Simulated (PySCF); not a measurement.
Stepwise substitution at one centre (Sn OCH3-SH). Gas-phase values, no solvent. One relaxed conformer stands for each flexible species; it need not be the lowest. Strings in code marks are SMILES.

All values below come from PySCF with ωB97X-D3(BJ)/def2-TZVP // PBE0-D3(BJ)/def2-SVP. All candidates: neutral, multiplicity 1. Delta-SCF ions had no search for a lower state. Excitations are Tamm–Dancoff values on a coarser integration grid. The basis has no diffuse functions, so Rydberg states are missing or too high.

S1 excitation (TDA): 5.23 eV
vertical ionisation energy (Delta-SCF): 10.15 eV
brightest of the four lowest singlets (TDA): 5.82 eV

### Question
Identify which member has these values.
(A) `C[O][Sn]([O]C)([O]C)[O]C`
(B) `[SH][Sn]([SH])([SH])[SH]`
(C) `C[O][Sn]([SH])([SH])[SH]`
(D) `C[O][Sn]([SH])([O]C)[O]C`

### Answer
D, `C[O][Sn]([SH])([O]C)[O]C`. The others give `C[O][Sn]([O]C)([O]C)[O]C`: 5.58 eV, 10.24 eV, 5.82 eV; `[SH][Sn]([SH])([SH])[SH]`: 4.95 eV, 9.95 eV, 5.18 eV; `C[O][Sn]([SH])([SH])[SH]`: 5.00 eV, 9.94 eV, 5.67 eV
